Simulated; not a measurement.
`[F][K]` + CH₃SH → `C[S][K]` + H–F at 500 K and 1 bar (ligand exchange at a K–F bond).

Program: an electronic-structure code. Geometries: PBE0-D4/def2-TZVP. ΔE: electronic, gas phase. CCSD(T)/CBS adds triple-zeta CCSD(T) − MP2 to the extrapolated MP2 energy (def2 sets, frozen cores). This one scheme is used for every species. For K outer-core shells are correlated without core-valence functions, which leaves a few kJ/mol of doubt a bond. Scalar relativity is left out up to krypton.

```tsv
species	CCSD(T)/CBS energy (Eh)	H − E (kJ/mol)	S (J/(mol·K))
`[F][K]`	-699.28088	19.2	245.1
CH₃SH	-438.22835	145.1	283.7
`C[S][K]`	-1037.10009	129.4	365.9
H–F	-100.39570	39.4	188.7
```

H − E and S are ideal-gas, rigid-rotor, harmonic terms from PBE0-D4/def2-TZVP. 1 Eh = 2625.50 kJ/mol, R = 8.31446 J/(mol·K).

**Question.** By hand: ΔE, ΔH, ΔS and ΔG.

**Answer.** ΔE = (-1037.10009) + (-100.39570) − (-699.28088) − (-438.22835) = 0.01344 Eh = 35.3 kJ/mol. Δ(H − E) = 129.4 + 39.4 − 19.2 − 145.1 = 4.5, so ΔH = 39.8 kJ/mol. ΔS = 365.9 + 188.7 − 245.1 − 283.7 = 25.8 J/(mol·K). ΔG = 39.8 − 500 × (25.8)/1000 = 26.9 kJ/mol.

**Question.** By hand: the equilibrium constant, and the temperature at which ΔG would vanish if ΔH and ΔS stayed fixed.

**Answer.** log₁₀ K = −ΔG/(RT ln 10) = -2.8. ΔG = 0 at ΔH/ΔS = 1543 K.

ΔH outweighs TΔS. A doubt of 5 kJ/mol in ΔE shifts log₁₀ K by 0.5 here. Modes under 60 cm⁻¹, often nearly free rotors, make the harmonic entropy too high. These are equilibria of isolated gas molecules and say nothing of rates. Largest T1 diagnostic: 0.012 (customary marks: 0.02 for closed shells, 0.045 for open ones).

Wall times of runs on species here (2 to 6 atoms): PBE0-D4/def2-TZVP relaxation (4 runs), 0.76 to 29 s each; PBE0-D4/def2-TZVP vibrational analysis (4 runs), 1.2 to 90 s each. They ran on 2 to 4 threads of Intel Xeon 6975P-C (where recorded). Some hosts were shared, and the program was a development build.
